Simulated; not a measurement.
Reactions of `[CH3][In]([NH2])[SH]`.

Calculated with an electronic-structure code (gas phase, PBE0-D4/def2-TZVP geometries, no zero-point term in ΔE). CBS: MP2 limit from def2 TZ/QZ plus the TZ coupled-cluster correction, frozen cores. This one scheme is used for every species. def2 core potentials past Kr. For Br, In, Te outer-core shells are correlated without core-valence functions, which leaves a few kJ/mol of doubt a bond. Scalar relativity is left out up to krypton. One conformer a species, not always the lowest.

Q: Order these by ΔE at CCSD(T)/CBS, lowest first. (Best estimate.)
A. `[CH3][In]([NH2])[SH]` + H–F → `[NH2][In]([F])[SH]` + CH₄
B. `[CH3][In]([NH2])[SH]` + `O=C[SiH](O)O` → `[CH3][In]([NH2])[CH]=O` + `O[SiH](O)S`
C. `[CH3][In]([NH2])[SH]` + H₂Te → `[CH3][In]([NH2])[TeH]` + H₂S
D. `[CH3][In]([NH2])[SH]` + HBr → `[NH2][In]([SH])[Br]` + CH₄
E. `[CH3][In]([NH2])[SH]` + H₂S → `[NH2][In]([SH])[SH]` + CH₄
F. `[CH3][In]([NH2])[SH]` + `OCC[SiH2]O` → `[CH3][In]([NH2])[OH]` + `OCC[SiH2]S`

A: D (-157.5 kJ/mol), E (-107.6 kJ/mol), A (-77.2 kJ/mol), C (-40.0 kJ/mol), B (+48.0 kJ/mol), F (+96.6 kJ/mol).

Largest T1 diagnostic: 0.016, for `[CH3][In]([NH2])[CH]=O`.

Wall times of runs on species here: PBE0-D4/def2-TZVP vibrational analysis (13 runs), 1.2 s to 3.1 min each. They ran on 2 to 4 threads of various AMD EPYC, Arm Neoverse and Intel Xeon processors (where recorded), plus one NVIDIA H100 GPU for one of the runs. Some shared hosts and GPUs; development build.
